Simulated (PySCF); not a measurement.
CuI, charge -1, doublet, at a GFN2-xTB geometry (such geometries of metal compounds can be far from the true shape) (the multiplicity is a formal guess) (core potentials on I) (in this run its highest filled SCF level lies above zero, so its values depend strongly on the basis, on diffuse functions most of all); PySCF with M062X/def2-SVP.

A correct input:

The PySCF input:
```python
from pyscf import gto, scf, dft

mol = gto.M(
    atom='''
Cu   -0.000000   -0.000000   -1.648459
I     0.000000    0.000000    0.901987
''',
    basis='def2-svp',
    ecp={'I': 'def2-svp'},
    charge=-1,
    spin=1,
    verbose=4,
)

mf = dft.UKS(mol)
mf.xc = 'm062x'
mf.kernel()
mf.analyze()
```

It converges to -1937.94609 Eh.

Edit:
```diff
     spin=1,
+    max_memory=4,
 )
```

Problem. What happens when this is run?

Solution. max_memory was typed in GB, but PySCF reads MB. The program accepts it and gives the same energy as the correct input, -1937.94609 Eh, so here the slip does no harm.

Edit:
```diff
     atom='''
-Cu   -0.000000   -0.000000   -1.648459
-I     0.000000    0.000000    0.901987
+Cu   -0.00000000   -0.00000000   -1.64845868
+I     0.00000000    0.00000000    0.90198683
+I     0.00000000    0.00000000    0.90198683
 ''',
```

Problem. What does the program do after this edit?

Solution. The line of atom 2 was pasted twice. The program stops before any SCF cycle: `RuntimeError: Electron number 80 and spin 1 are not consistent`.

Edit:
```diff
     ecp={'I': 'def2-svp'},
-    charge=-1,
+    charge=0,
     spin=1,
```

Problem. Predict the outcome of the edited job.

Solution. The charge was typed as 0. The program stops before any SCF cycle: `RuntimeError: Electron number 54 and spin 1 are not consistent`.

Edit:
```diff
     atom='''
-Cu   -0.000000   -0.000000   -1.648459
-I     0.000000    0.000000    0.901987
+Cu   -0.00000000   -0.00000000   -1.64845868
+Ix     0.00000000    0.00000000    0.90198683
 ''',
```

Problem. What happens when this is run?

Solution. The element symbol of atom 2 was typed as Ix. The program stops before any SCF cycle: `RuntimeError: Unsupported atom symbol IX`.
